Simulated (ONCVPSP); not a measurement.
**LDA (Perdew-Zunger) ONCV dataset for protactinium, scalar-relativistic all-electron reference.**

```
Element                 : protactinium
Generator               : ONCVPSP 4.0.1
Type                    : optimised norm-conserving Vanderbilt (ONCV)
Functional              : LDA (Perdew-Zunger)
Relativity              : scalar-relativistic
Frozen core             : [Xe] 4f14
Valence charge          : 23
Reference configuration : 5d10 5f2 6s2 6p6 6d1.5 7s1.5
Partial waves           : 6s+7s: rc 2.60 bohr, ncon 4, nbas 7, qcut 4.4 1/bohr, 2 projectors; 6p: rc 3.10 bohr, ncon 4, nbas 8, qcut 4.9 1/bohr, 2 projectors, debl 3.7 Ha; 5d+6d: rc 1.50 bohr, ncon 3, nbas 8, qcut 9.4 1/bohr, 3 projectors, debl 3.7 Ha; 5f: rc 1.45 bohr, ncon 3, nbas 7, qcut 8.2 1/bohr, 3 projectors, debl 3.8 Ha
Local potential         : polynomial inside 1.35 bohr (lpopt 3, dvloc0 1 Ha)
Core correction         : polynomial model core, fcfact 0.3
```

Results:

```json
{"Cutoffs needed": "43 Ha and 112 Ha (the cutoffs (Ha) at which the residual kinetic energy of the hardest occupied pseudo-wave falls to 1 and 0.1 mHa per electron)", "Ghost test": "no bound ghost flagged; GHOST(+) flagged for p at 98.0 eV", "Configuration tests": "4 of 4 tests not solved or not reliable", "rms error of d²Exc/dni dnj": "3.47 mHa without and 1.37 mHa with the model core"}
```

Generation and tests took about 5.2 s on one core of a shared server CPU.
